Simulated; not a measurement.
## Vertical ionisation from total energies

System: triflic acid (CHF3O3S), singlet, at a GFN2-xTB geometry. Level: CAM-B3LYP/pcseg-1 run with an electronic-structure code. Sums are taken with unrounded values, so a last digit can differ.

Total energies at one geometry, open shells unrestricted:

| state | E (Eh) |
|---|---|
| charge +0, multiplicity 1 | -961.74942 |
| charge +1, multiplicity 2 | -961.28572 |
| charge +0, multiplicity 3 | -961.44308 |

Problem. Work out the vertical ionisation energy, the singlet-triplet gap.

Solution. IP = E(+1) - E(0) = 0.46370 Eh × 27.2114 eV/Eh = 12.62 eV. The triplet lies 0.30633 Eh = 8.34 eV above the singlet. All are values of this method in this basis, for the states on which the SCF converged; none is measured.
